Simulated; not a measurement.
A set of 12 reactions (isomerisation), with CCSD(T)/CBS values in kJ/mol:

| reaction | ΔE |
| --- | --- |
| `BC(O)O` → `BOCO` | -149.7 |
| `CC(F)(CF)C(F)F` → `FCC(F)(CF)CF` | 47.5 |
| `O=C[SiH]([SiH3])[SiH3]` → `OC[SiH]1[SiH2][SiH2]1` | 41.2 |
| `CC/C(O)=C/F` → `FC1CCOC1` | -18.1 |
| `C=CC[SiH](F)F` → `C[SiH2]/C(F)=C\F` | 436.8 |
| `CCO[SiH2]N` → `COC(N)[SiH3]` | 282.6 |
| `[CH3][In]([NH2])[NH2]` → `N[CH2][InH][NH2]` | 117.7 |
| `CC1C=NCO1` → `CCOCC#N` | 17.9 |
| `CC1=CS1` → `C#CCS` | -38.7 |
| `CCCCCCCC` → `CCCC(CC)CC` | -1.0 |
| `CC/C(O)=C/F` → `CO/C(C)=C\F` | 60.2 |
| `CN(C)[SiH3]` → `CCN[SiH3]` | -36.5 |

Gas-phase electronic energies from the program, PBE0-D4/def2-TZVP geometries. CCSD(T)/CBS adds triple-zeta CCSD(T) − MP2 to the extrapolated MP2 energy (def2 sets, frozen cores). Double bonds are as drawn, so ΔE can hold a change between cis and trans. Functionals use def2-TZVPP. B3LYP here is the variant with VWN-RPA as its local correlation; programs differ in this. def2 core potentials past Kr. For In outer-core shells are correlated without core-valence functions, which leaves a few kJ/mol of doubt a bond. One conformer a species, not always the lowest. Close contacts that the SMILES don't draw, and that count in the energies: O···B 1.66 Å in `BC(O)O`.

(1) Give the mean, mean absolute and largest difference (level minus CCSD(T)/CBS, kJ/mol) for: PBE-D4, r2SCAN-D4, B3LYP-D4, ωB97X-V, ωB97M-V, B2PLYP, r2SCAN, PBE0, HF/def2-TZVPP, SCS-MP2/def2-TZVPP, CCSD/def2-TZVPP, HF/def2-QZVPP, SCS-MP2/def2-QZVPP, HF/CBS(def2). (An estimate is asked.)

The largest T1 diagnostic in the set is 0.016, for `O=C[SiH]([SiH3])[SiH3]` (customary mark 0.02).

CCSD(T)/CBS is a level of theory with its own doubt, and the functionals carry their triple-zeta basis error, so these figures describe this set and don't rank the functionals.

## Answers

(1) The calculation gave: 
| level | mean | mean absolute | largest |
| --- | --- | --- | --- |
| PBE-D4 | -3.7 | 15.3 | -49.6 |
| r2SCAN-D4 | -0.7 | 8.5 | -23.7 |
| B3LYP-D4 | -2.6 | 8.4 | -24.2 |
| ωB97X-V | -3.5 | 8.2 | -27.5 |
| ωB97M-V | -2.1 | 5.2 | -20.6 |
| B2PLYP | -1.2 | 5.6 | 14.5 |
| r2SCAN | -0.6 | 8.6 | -24.0 |
| PBE0 | -2.8 | 11.9 | -33.4 |
| HF/def2-TZVPP | -2.6 | 14.9 | 43.6 |
| SCS-MP2/def2-TZVPP | -0.6 | 5.2 | 17.4 |
| CCSD/def2-TZVPP | -2.3 | 4.3 | 9.8 |
| HF/def2-QZVPP | -1.7 | 15.3 | 44.6 |
| SCS-MP2/def2-QZVPP | 0.8 | 5.3 | 13.5 |
| HF/CBS(def2) | -1.6 | 15.4 | 44.8 |

Wall times of runs on species here (8 to 26 atoms): PBE-D4/def2-TZVPP single point (23 runs), 1.6 to 16 s each on 2 to 6 threads, plus one NVIDIA H100 GPU for 5 of the runs; r2SCAN-D4/def2-TZVPP single point (23 runs), 2.4 to 14 s each on 2 to 6 threads, plus one NVIDIA H100 GPU for 5 of the runs; MP2/def2-QZVPP single point (23 runs), 5.5 to 53 s each on 2 to 6 threads, plus one NVIDIA H100 GPU for 5 of the runs; CCSD(T)/def2-TZVPP single point (23 runs), 13 s to 11 min each on 2 to 6 threads, plus one NVIDIA H100 GPU for 6 of the runs. They ran on various AMD EPYC, Arm Neoverse and Intel Xeon processors (where recorded). Some hosts and some GPUs were shared, so the times are rough. The program was a development build.
